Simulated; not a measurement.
One change: `C[CH2][Zn][CH3]` becomes `C[CH2][Zn][NH2]`.

PBE0-D4/def2-TZVP geometries, multiplicity 1. Each molecule was computed in one conformer, which needn't be the lowest.

Scalar relativity is left out up to krypton.

```json
{"property": "HOMO–LUMO gap (ωB97M-V/def2-TZVPP) / eV", "`C[CH2][Zn][CH3]`": "10.25"}
{"property": "LUMO energy (ωB97M-V/def2-TZVPP) / eV", "`C[CH2][Zn][CH3]`": "1.31"}
{"property": "LUMO energy (PBE0/def2-TZVPP) / eV", "`C[CH2][Zn][CH3]`": "0.05"}
{"property": "HOMO energy (B3LYP/def2-TZVPP) / eV", "`C[CH2][Zn][CH3]`": "-6.56"}
{"property": "size of the dipole moment (B3LYP/def2-TZVPP) / D", "`C[CH2][Zn][CH3]`": "0.13"}
{"property": "HOMO energy (PBE/def2-TZVPP) / eV", "`C[CH2][Zn][CH3]`": "-5.65"}
```

Q: What does the change do to each property? (An estimate is asked.)

A: The calculation gave: 
```json
{"property": "HOMO–LUMO gap (ωB97M-V/def2-TZVPP) / eV", "`C[CH2][Zn][NH2]`": "10.26", "shift": "0.01"}
{"property": "LUMO energy (ωB97M-V/def2-TZVPP) / eV", "`C[CH2][Zn][NH2]`": "1.31", "shift": "0.00"}
{"property": "LUMO energy (PBE0/def2-TZVPP) / eV", "`C[CH2][Zn][NH2]`": "0.00", "shift": "-0.05"}
{"property": "HOMO energy (B3LYP/def2-TZVPP) / eV", "`C[CH2][Zn][NH2]`": "-6.33", "shift": "0.23"}
{"property": "size of the dipole moment (B3LYP/def2-TZVPP) / D", "`C[CH2][Zn][NH2]`": "0.73", "shift": "0.60"}
{"property": "HOMO energy (PBE/def2-TZVPP) / eV", "`C[CH2][Zn][NH2]`": "-5.23", "shift": "0.42"}
```

With PBE0 the HOMO rises by 0.20 eV and the LUMO falls by 0.05 eV, so the gap narrows by about 0.25 eV. PBE moves the HOMO by 0.42 eV and ωB97M-V by 0.00 eV. Dipoles are sizes alone; their direction can turn.

B3LYP here is the variant with VWN-RPA as its local correlation; programs differ in this.

Positive LUMOs are unbound, so they and the gaps depend on the basis.

Wall times of runs on species here (11 to 12 atoms): PBE0-D4/def2-TZVPP single point (2 runs), 3.6 to 11 s each on 2 to 4 threads; B97M-V/def2-TZVPP single point (2 runs), 11 to 24 s each on 2 to 4 threads; PBE0-D4/def2-TZVP relaxation (2 runs), 10 to 53 s each on 2 to 4 threads, plus one NVIDIA H100 GPU for one of the runs; PBE0-D4/def2-TZVP vibrational analysis (2 runs), 99 s to 2.7 min each on 2 to 4 threads, plus one NVIDIA H100 GPU for one of the runs. They ran on AMD EPYC 7R13 or Arm Neoverse V1. The hosts and some GPUs were shared, so the times are rough. The program was a development build.
